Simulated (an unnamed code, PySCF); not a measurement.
M06-2X/6-311+G** against CCSD(T) for [H3OSi]−. Each level is taken at its own relaxed geometries (PySCF for M06-2X/6-311+G**; the unnamed code for the rest; where no basis is named, def2-TZVPD; correlated levels with the program's default frozen cores; DFT functionals carry a dispersion term only where D3 is named; B3LYP without a tag has the VWN-RPA local term).

The structure compared is the lowest at CCSD(T) among those that both levels reach and that pass the checks made (modes over 15 cm⁻¹, clear bonding, no singlet with degenerate open orbitals and, where defined, T1 under 0.022 for singlets or 0.03 for open shells and <S²> within 0.1 of the pure value). Its geometry at M06-2X/6-311+G**:

```xyz
5

O      1.6558    -0.0304    -0.2367
Si     0.1004    -0.0015    -0.0143
H     -0.5931     1.3493    -0.1322
H     -0.4165    -0.4719     1.3389
H     -0.7514    -0.8438    -0.9548
```
Charge -1, spin multiplicity 1.

```tsv
quantity	M06-2X/6-311+G**	B3LYP/6-31G*	HF/6-31G*	r2SCANh	CAM-B3LYP	MP2	CCSD(T)
mean O–Si bond of the singlet (Å)	1.571	1.572	1.544	1.563	1.561	1.579	…
mean Si–H bond of the singlet (Å)	1.523	1.542	1.525	1.528	1.522	1.521	…
highest mode of the singlet (cm⁻¹)	2078	1989	2152	2017	2046	2083	…
harmonic zero-point energy of the singlet (kcal/mol)	16.57	16.29	17.66	16.21	16.42	16.55	…
```

Question: Estimate the withheld CCSD(T) values from the levels shown.

Answer: 
- mean O–Si bond of the singlet (Å), CCSD(T): 1.574
- mean Si–H bond of the singlet (Å), CCSD(T): 1.526
- highest mode of the singlet (cm⁻¹), CCSD(T): 2044
- harmonic zero-point energy of the singlet (kcal/mol), CCSD(T): 16.33

M06-2X/6-311+G** − CCSD(T): mean O–Si bond of the singlet (Å) -0.002; mean Si–H bond of the singlet (Å) -0.003; highest mode of the singlet (cm⁻¹) +34; harmonic zero-point energy of the singlet (kcal/mol) +0.24.

Singlets are restricted at M06-2X/6-311+G**, MP2, CCSD(T). Singlets are unrestricted at B3LYP/6-31G*, HF/6-31G*, r2SCANh, CAM-B3LYP. CCSD(T) started from a stationary point reached with r2SCANh/def2-TZVPD; MP2 started from a stationary point reached with r2SCANh/def2-TZVPD. Only some starts were tried; other isomers or loose complexes may lie lower. Multiplicity 3 is left out (unconverged or unlike at the two levels, or too high above the lowest end found). Modes are matched by rank, not by symmetry. 

CCSD(T) is a level with limits of its own, so these are differences from it and not errors. Differences are taken before rounding.
Bonds are judged by distance (1.2 times the sum of covalent radii, 1.32 for bridging hydrogen, 1.5 where pieces are held stiffly; atoms across a flat four-ring of two O, N, S or halogen bridges, and doubly bridged s-block atoms, are not joined).
